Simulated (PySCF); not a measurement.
Computed properties of C₃H₇O, SMILES CC(C)=[OH+], charge +1

C3H7O, SMILES [OH+]=C(C)C, charge +1. Geometry optimised at B3LYP-D3(BJ)/def2-SVP. The isomer is the one that the SMILES or the coordinates give; other isomers of the formula were not compared. The values are those of a single conformer. All values are computed for the isolated molecule unless a solvent is named; none is compared with measurement here.

**Structure.** All 27 harmonic modes at B3LYP-D3(BJ)/def2-SVP (PySCF) are real, so it is a minimum. With heavy atoms numbered as in [CH3:1][C:2]([CH3:3])=[OH+:4], the shortest bond between them is C2–O4 at 1.276 Å and the longest C2–C3 at 1.474 Å.

**Vibrations.** The strongest infrared lines (harmonic, unscaled, degenerate partners summed) lie at 3655 cm⁻¹ (216 km/mol, H 94 %), 1621 cm⁻¹ (154 km/mol, C 66 %, O 22 %, H 12 %), 1485 cm⁻¹ (136 km/mol, C 55 %, H 41 %). The softest mode is at 107 cm⁻¹ and the zero-point energy is 60.1 kcal/mol.

**Electronic structure.** B3LYP/def2-TZVP (PySCF) places the frontier levels at -16.27 and -8.16 eV, a gap of 8.11 eV and a mean polarisability of 37.5 bohr³. PBE/def2-TZVP (PySCF) at the same geometry gives -14.89 and -8.98 eV, so its gap is 2.20 eV narrower. An orbital gap is neither the optical nor the fundamental gap.

**Excitations.** TDDFT-PBE0/def2-SVPD (PySCF) has S1 at 6.47 eV (192 nm, f = 0.000, dark); the most intense of the 10 singlets computed lies at 7.81 eV (f = 0.19). T1 (TDA) is at 5.83 eV. TDDFT-PBE/def2-SVPD (PySCF) puts S1 at 6.07 eV. No vertical singlet excitation falls in the visible range (under 3.1 eV).

**NMR.** GIAO shifts at HF/pcSseg-1 (PySCF) (non-relativistic, atoms alike by connectivity averaged): ¹³C from 32.8 to 266.5 ppm against TMS; ¹H from 3.7 to 11.0 ppm against TMS.

**Solvation.** SMD-ωB97X/6-31G* (PySCF) gives -67.4 kcal/mol in water, -55.6 kcal/mol in chlorobenzene, -68.2 kcal/mol in ethanol (1 M in both phases, gas-phase geometry); of these solvents ethanol holds the molecule best.
